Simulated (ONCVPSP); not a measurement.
# Building the ONCV potential for Cr (PBEsol, fully relativistic).

Input for ONCVPSP 4.0.1:

```
# ATOM AND REFERENCE CONFIGURATION
# atsym  z   nc   nv     iexc    psfile
  Cr 24.00    5    3  -116133      upf
#
#   n    l    f
    1    0    2.00
    2    0    2.00
    2    1    6.00
    3    0    2.00
    3    1    6.00
    3    2    5.00
    4    0    0.50
    4    1    0.50
#
# PSEUDOPOTENTIAL AND OPTIMIZATION
# lmax
    2
#
#   l,   rc,      ep,       ncon, nbas, qcut
    0    3.00    0.00    4    8    2.20
    1    2.95    0.00    4    7    2.20
    2    1.80    0.00    4    9    8.40
#
# LOCAL POTENTIAL
# lloc, lpopt,  rc(5),   dvloc0
    4    5    1.55    4.00
#
# VANDERBILT-KLEINMAN-BYLANDER PROJECTORs
# l, nproj, debl
    0    2    1.30
    1    2    1.90
    2    1    0.60
#
# MODEL CORE CHARGE
# icmod, fcfact, rcfact
    3    3.75    1.20
#
# LOG DERIVATIVE ANALYSIS
# epsh1, epsh2, depsh
   -2.00    5.00    0.02
#
# OUTPUT GRID
# rlmax, drl
    6.00    0.01
#
# TEST CONFIGURATIONS
# ncnf
    4
# nvcnf
#   n    l    f
    3
    3    2    5.00
    4    0    1.00
    4    1    0.00
#
    3
    3    2    5.00
    4    0    0.00
    4    1    0.00
#
    3
    3    2    4.00
    4    0    0.00
    4    1    0.00
#
    3
    3    2    5.00
    4    0    0.50
    4    1    0.00
#
```

Command:

```bash
oncvpspr.x < Cr.dat > Cr.out
```

Output (shortened: citation, most of the input echo, consistency checks and plot data are left out):

```
ONCVPSP  (Optimized Norm-Conservinng Vanderbilt PSeudopotential)
relativistic version 4.0.1

#   n    l    f        energy (Ha)
    1    0    2.00    -2.1586397D+02
    2    0    2.00    -2.4505573D+01
    2    1    6.00    -2.0503443D+01    -2.0820752D+01
    3    0    2.00    -2.7371524D+00
    3    1    6.00    -1.6803609D+00    -1.7177478D+00
    3    2    5.00    -1.3246581D-01    -1.3533931D-01
    4    0    0.50    -1.6590989D-01
    4    1    0.50    -4.9955583D-02    -5.0983612D-02

Reference configufation results
  iterations    35
  all-electron total energy (Ha)   -1.04941112D+03

Begin loop to  construct optimized pseudo wave functions
and semi-local pseudopoentials for all angular momenta

   Wellstate for l =  0  n =  6 kap= -1
     eigenvalue =   1.1341
     asymptotic potential =   1.6341
     half-point radius =  5.7367

Calculating optimized projector #   1

 for l=   0

    Fraction of norm inside rc  0.446385
    Optimizing pswf for qcut=   2.20 a_B^-1,  ecut=   2.42 Ha
    Residual kinetic energy error=  1.05D-03 Ha

    Energy error per electron        Cutoff
         Ha          eV             Ha
         0.01000     0.27211        1.16
         0.00100     0.02721        2.65
         0.00010     0.00272       15.38
         0.00001     0.00027       19.52

Calculating optimized projector #   2

 for l=   0

    Fraction of norm inside rc  0.173511
    Optimizing pswf for qcut=   2.20 a_B^-1,  ecut=   2.42 Ha
    Residual kinetic energy error=  4.62D-02 Ha

    Energy error per electron        Cutoff
         Ha          eV             Ha
         0.01000     0.27211        3.09
         0.00100     0.02721       12.18
         0.00010     0.00272       23.64
         0.00001     0.00027       26.87

   Wellstate for l =  1  n =  6 kap= -2
     eigenvalue =   1.8500
     asymptotic potential =   2.3500
     half-point radius =  4.8450

Calculating optimized projector #   1

 for l=   1

    Fraction of norm inside rc  0.154184
    Optimizing pswf for qcut=   2.20 a_B^-1,  ecut=   2.41 Ha
    Residual kinetic energy error=  2.71D-04 Ha

    Energy error per electron        Cutoff
         Ha          eV             Ha
         0.01000     0.27211        0.46
         0.00100     0.02721        0.97
         0.00010     0.00272        4.09
         0.00001     0.00027       13.69

Calculating optimized projector #   2

 for l=   1

    Fraction of norm inside rc  0.218913
    Optimizing pswf for qcut=   2.20 a_B^-1,  ecut=   2.41 Ha
    Residual kinetic energy error=  6.91D-02 Ha

    Energy error per electron        Cutoff
         Ha          eV             Ha
         0.01000     0.27211        4.51
         0.00100     0.02721        8.93
         0.00010     0.00272       18.42
         0.00001     0.00027       21.31

   Wellstate for l =  1  n =  6 kap=  1
     eigenvalue =   1.8490

Calculating optimized projector #   1

 for l=   1

    Fraction of norm inside rc  0.159749
    Optimizing pswf for qcut=   2.20 a_B^-1,  ecut=   2.41 Ha
    Residual kinetic energy error=  2.81D-04 Ha

    Energy error per electron        Cutoff
         Ha          eV             Ha
         0.01000     0.27211        0.48
         0.00100     0.02721        0.97
         0.00010     0.00272        4.36
         0.00001     0.00027       13.92

Calculating optimized projector #   2

 for l=   1

    Fraction of norm inside rc  0.220631
    Optimizing pswf for qcut=   2.20 a_B^-1,  ecut=   2.41 Ha
    Residual kinetic energy error=  7.02D-02 Ha

    Energy error per electron        Cutoff
         Ha          eV             Ha
         0.01000     0.27211        4.52
         0.00100     0.02721        9.06
         0.00010     0.00272       18.68
         0.00001     0.00027       21.59

Calculating optimized projector #   1

 for l=   2

    Fraction of norm inside rc  0.728800
    Optimizing pswf for qcut=   8.40 a_B^-1,  ecut=  35.31 Ha
    Residual kinetic energy error=  9.01D-06 Ha

    Energy error per electron        Cutoff
         Ha          eV             Ha
         0.01000     0.27211       23.31
         0.00100     0.02721       28.03
         0.00010     0.00272       31.48
         0.00001     0.00027       35.56

Calculating optimized projector #   1

 for l=   2

    Fraction of norm inside rc  0.732552
    Optimizing pswf for qcut=   8.40 a_B^-1,  ecut=  35.31 Ha
    Residual kinetic energy error=  9.08D-06 Ha

    Energy error per electron        Cutoff
         Ha          eV             Ha
         0.01000     0.27211       23.34
         0.00100     0.02721       28.05
         0.00010     0.00272       31.50
         0.00001     0.00027       35.59

Construct Vanderbilt / Kleinmman-Bylander projectors

B matrix Hermiticity error, ll=  0  kap= -1
   1   2   -3.6472D-05

  Orthonormal projector coefficients  2.7180E+00  6.5341E-01

B matrix Hermiticity error, ll=  1  kap= -2
   1   2   -3.4238D-05

  Orthonormal projector coefficients  1.8011E+00  3.6539E-01

B matrix Hermiticity error, ll=  1  kap=  1
   1   2   -3.4507D-05

  Orthonormal projector coefficients  1.8023E+00  3.7484E-01

 Orthonormal scalar projector coefficients, l =  1
  1.8013E+00  3.6856E-01  1.4656E-04  8.2893E-06

 Orthonormal spin-orbit projector coefficients, l =  1
 -3.0095E-02  1.9001E-02  5.1242E-03 -1.1010E-03

 Orthonormal scalar projector coefficients, l =  2
 -6.8089E+00 -1.9673E-07

 Orthonormal spin-orbit projector coefficients, l =  2
  5.1201E-03 -1.7441E-04

Model core correction analysis
  based on d2Exc/dn_idn_j

d2excae - all-electron derivatives

   -1.904528D-02   -8.527273D-03   -4.029743D-03
   -8.524384D-03   -2.760299D-02   -2.087561D-02
   -4.026883D-03   -2.086477D-02   -2.725492D-02

d2excps - pseudofunction derivatives with no core correction

   -4.396129D-02   -1.263385D-02   -5.446804D-03
   -1.262526D-02   -3.635282D-02   -2.770189D-02
   -5.438607D-03   -2.768323D-02   -3.574970D-02

rms 2nd derivative error    1.000167E-02

rmatch, rhocmatch    1.5303    0.8940

Teter function model core charge with specified parameters

d2excps - pseudofunction derivatives with core correction

   -3.667660D-02   -1.204201D-02   -5.366894D-03
   -1.203413D-02   -3.627377D-02   -2.770897D-02
   -5.358748D-03   -2.768901D-02   -3.576036D-02

rms 2nd derivative error    8.026948E-03

Pseudoatom total energy   -9.535054

Diagnostic tests using Vanderbilt-Kleinman-Bylander pseudopotentials
  relativistic with J = L +/- 1/2 projectors

   l  kap   rcore       rmatch      e in        delta e    norm test   slope test

   0  -1   3.0084893   3.0998336  -0.1659099  -0.0000003   1.0000104   1.0000156
   0  -1   3.0084893   3.0998336   1.1340901   0.0000062   1.0001041   1.0001041

   1  -2   2.9549799   3.0446995  -0.0499556  -0.0000000   1.0000046   1.0000019
   1   1   2.9549799   3.0446995  -0.0509836   0.0000005   1.0000074   1.0000078
   1  -2   2.9549799   3.0446995   1.8500444   0.0000157   1.0000986   1.0000986
   1   1   2.9549799   3.0446995   1.8451997   0.0000160   1.0000978   1.0000978

   2  -3   1.8093397   1.8642752  -0.1324658  -0.0000019   0.9999976   1.0000135
   2   2   1.8093397   1.8642752  -0.1353393   0.0000018   1.0000031   0.9999889

Diagnostic tests using Vanderbilt-Kleinman-Bylander pseudopotentials
  relativistic with scalar and spin-orbit non-local projectors

   l  kap   rcore       rmatch      e in        delta e    norm test   slope test

   0  -1   3.0084893   3.0998336  -0.1659099  -0.0000003   1.0000104   1.0000156
   0  -1   3.0084893   3.0998336   1.1340901   0.0000062   1.0001041   1.0001041

   1  -2   2.9549799   3.0446995  -0.0499556  -0.0000059   0.9999400   1.0002140
   1   1   2.9549799   3.0446995  -0.0509836  -0.0000056   0.9999435   1.0002354
   1  -2   2.9549799   3.0446995   1.8500444   0.0000123   1.0001069   1.0001069
   1   1   2.9549799   3.0446995   1.8451997   0.0000122   1.0001064   1.0001064

   2  -3   1.8093397   1.8642752  -0.1324658  -0.0000018   0.9999976   1.0000137
   2   2   1.8093397   1.8642752  -0.1353393   0.0000018   1.0000031   0.9999892

Ghost test for J = L + 1/2

 Testing for bound ghosts
   n   l    E NL Schr. Eq   E Basis Diag.   E Cutoff

   1   0       -0.165910       -0.164711     28.84

   2   1       -0.049956       -0.037942     25.20

   3   2       -0.132468       -0.128826    105.22

 Testing for highly-localized positive-energy ghosts
       l    <radius>/rc     E Basis Diag.   E Cutoff

       0        0.979512        2.300099     28.84  WARNING - GHOST(+)

Ghost test for J = L - 1/2

 Testing for bound ghosts
   n   l    E NL Schr. Eq   E Basis Diag.   E Cutoff

   1   0       -0.165910       -0.164711     28.84

   2   1       -0.050983       -0.039359     25.20

   3   2       -0.135338       -0.131820    105.22

 Testing for highly-localized positive-energy ghosts
       l    <radius>/rc     E Basis Diag.   E Cutoff

       0        0.979512        2.300099     28.84  WARNING - GHOST(+)

Test configuration 0

   n   l kap    f        eae           eps        diff
   1   0  -1  2.0000 -215.86397252
   2   0  -1  2.0000  -24.50557329
   2   1  -2  4.0000  -20.50344326
   2   1   1  2.0000  -20.82075232
   3   0  -1  2.0000   -2.73715239
   3   1  -2  4.0000   -1.68036091
   3   1   1  2.0000   -1.71774777
   3   2  -3  3.0000   -0.13246581   -0.13246772   -1.90E-06
   3   2   2  2.0000   -0.13533931   -0.13533753    1.78E-06
   4   0  -1  0.5000   -0.16590989   -0.16591018   -2.86E-07
   4   1  -2  0.3333   -0.04995558   -0.04995561   -2.92E-08
   4   1   1  0.1667   -0.05098361   -0.05098313    4.82E-07

    Total energies and differences
      AE_ref= -1.04941112E+03  AE_tst= -1.04941112E+03  dif=  0.00E+00
      PS_ref= -9.53505416E+00  PS_tst= -9.53505416E+00  dif=  3.73E-14
      PSP excitation error= -3.73E-14

Test configuration 1

   n   l kap    f        eae           eps        diff
   1   0  -1  2.0000 -215.83723213
   2   0  -1  2.0000  -24.48127289
   2   1  -2  4.0000  -20.47896662
   2   1   1  2.0000  -20.79626027
   3   0  -1  2.0000   -2.71049264
   3   1  -2  4.0000   -1.65335930
   3   1   1  2.0000   -1.69079392
   3   2  -3  3.0000   -0.10652062   -0.10635278    1.68E-04
   3   2   2  2.0000   -0.10936629   -0.10918951    1.77E-04
   4   0  -1  1.0000   -0.14756922   -0.14763767   -6.85E-05
   4   1  -2  0.0000   -0.03475534   -0.03475534    0.00E+00
   4   1   1  0.0000   -0.03570794   -0.03570794    0.00E+00

    Total energies and differences
      AE_ref= -1.04941112E+03  AE_tst= -1.04946813E+03  dif= -5.70E-02
      PS_ref= -9.53505416E+00  PS_tst= -9.59206343E+00  dif= -5.70E-02
      PSP excitation error= -2.17E-06

Test configuration 2

   n   l kap    f        eae           eps        diff
   1   0  -1  2.0000 -216.09422562
   2   0  -1  2.0000  -24.72807822
   2   1  -2  4.0000  -20.72663991
   2   1   1  2.0000  -21.04400436
   3   0  -1  2.0000   -2.96580060
   3   1  -2  4.0000   -1.91028335
   3   1   1  2.0000   -1.94750942
   3   2  -3  3.0000   -0.36058991   -0.35939110    1.20E-03
   3   2   2  2.0000   -0.36354337   -0.36234316    1.20E-03
   4   0  -1  0.0000   -0.36166160   -0.36166160    0.00E+00
   4   1  -2  0.0000   -0.21477204   -0.21477204    0.00E+00
   4   1   1  0.0000   -0.21669050   -0.21669050    0.00E+00

    Total energies and differences
      AE_ref= -1.04941112E+03  AE_tst= -1.04921552E+03  dif=  1.96E-01
      PS_ref= -9.53505416E+00  PS_tst= -9.33952909E+00  dif=  1.96E-01
      PSP excitation error=  7.16E-05

Test configuration 3

psatom_r: WARNING lschvkbb convergence error n,l,kap,iter=   2   1  -2

ea(ii),et,emin,emax -5.919315E-02 -6.511247E-02 -6.511247E-02 -6.511247E-02
run_config_r: WARNING for fully non-local PS atom,
 WARNING no output for configuration 4

Test configuration 4

   n   l kap    f        eae           eps        diff
   1   0  -1  2.0000 -215.95847951
   2   0  -1  2.0000  -24.59791893
   2   1  -2  4.0000  -20.59600836
   2   1   1  2.0000  -20.91333412
   3   0  -1  2.0000   -2.83110934
   3   1  -2  4.0000   -1.77479328
   3   1   1  2.0000   -1.81212431
   3   2  -3  3.0000   -0.22725541   -0.22676346    4.92E-04
   3   2   2  2.0000   -0.23014972   -0.22965121    4.99E-04
   4   0  -1  0.5000   -0.25160945   -0.25166969   -6.02E-05
   4   1  -2  0.0000   -0.12085349   -0.12085349    0.00E+00
   4   1   1  0.0000   -0.12229446   -0.12229446    0.00E+00

    Total energies and differences
      AE_ref= -1.04941112E+03  AE_tst= -1.04936863E+03  dif=  4.25E-02
      PS_ref= -9.53505416E+00  PS_tst= -9.49253557E+00  dif=  4.25E-02
      PSP excitation error= -2.93E-05
```

The run took about 5.8 s on one core of a shared server CPU.
